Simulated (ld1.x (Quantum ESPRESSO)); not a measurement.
**Pseudopotential generation for Ni: TM, PBE, scalar-relativistic.**

| Item | Value |
| --- | --- |
| Element | nickel (Ni) |
| Generator | ld1.x (Quantum ESPRESSO) 7.5 |
| Type | norm-conserving Troullier–Martins (Kleinman–Bylander form) |
| Functional | PBE |
| Relativity | scalar-relativistic |
| Frozen core | [Ar] |
| Valence charge | 10 |
| Reference configuration | 3d8 4s1.5 4p0 (charge +0.5) |
| Partial waves | 4s (bound): rc 1.60 bohr; 4p (bound, empty): rc 2.48 bohr; 3d (bound): rc 1.34 bohr |
| Local potential | all-electron potential smoothed inside 2.38 bohr (lloc = -2) |
| Core correction | none |

All-electron outer shells of the reference configuration (PBE, scalar-relativistic, ld1.x):

```csv
shell,level (eV),outermost node (bohr),outermost maximum (bohr)
3p,-75.74,0.27,0.65
3d,-13.20,–,0.63
4s,-9.28,0.92,2.18
4p,-4.22,1.00,2.87
```

(1) Estimate the cutoffs (Ry, on a coarse ladder) from which the occupation-weighted sum of valence levels, in a spherical-Bessel basis at the reference potential, stays within 10 and 1 mRy of its value at 400 Ry.

(2) Does the potential have ghost states?

(3) Which valence shell sets the plane-wave cutoff?

(4) Tests: 3d8 4s2 4p0; 3d8 4s1 4p0; 3d8 4s0 4p0; 3d7 4s2 4p1; 3d8.5 4s1.5 4p0; 3d8 4s1 4p1; 3d8 4s0 4p2. Which has the largest error in its energy relative to the reference configuration, and how large is it?

Results:

(1) 140 Ry and 260 Ry.

(2) No extra level below or beside the all-electron valence levels (s, p, d, f tested).

(3) 3d: its level needs 140 Ry to come within 1 mRy, against 50 Ry for 4s.

(4) 3d7 4s2 4p1, with -337 meV (all-electron minus pseudo) on +6.83 eV.

Run time: the run behind this took 1.6 s (wall time) on one thread (processor not recorded).
